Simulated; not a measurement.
The numbers below are computed, except where a source is named.
At5+, configuration [Hg]. Code: a radial shooting solver on a logarithmic mesh with Libxc functionals. Model: scalar-relativistic Kohn-Sham, r2SCAN, spin-polarised, spherical densities, finite nucleus; meta-GGA in the generalised Kohn-Sham scheme; Fermi nuclear charge, rms radius 5.5391 fm.

X-ray form factor f0, the Fourier transform of the density (f0(0) = 80):

sin(theta)/lambda (1/angstrom),f0 (electrons)
0.05,79.376
0.1,77.590
0.15,74.872
0.2,71.526
0.25,67.859
0.3,64.121
0.4,57.057
0.5,50.965
0.6,45.869
0.8,37.935
1,31.845
1.25,25.775
1.5,21.187
2,15.834

Timing: the run behind this needed 0.44 s (wall time) on one thread (processor not recorded).
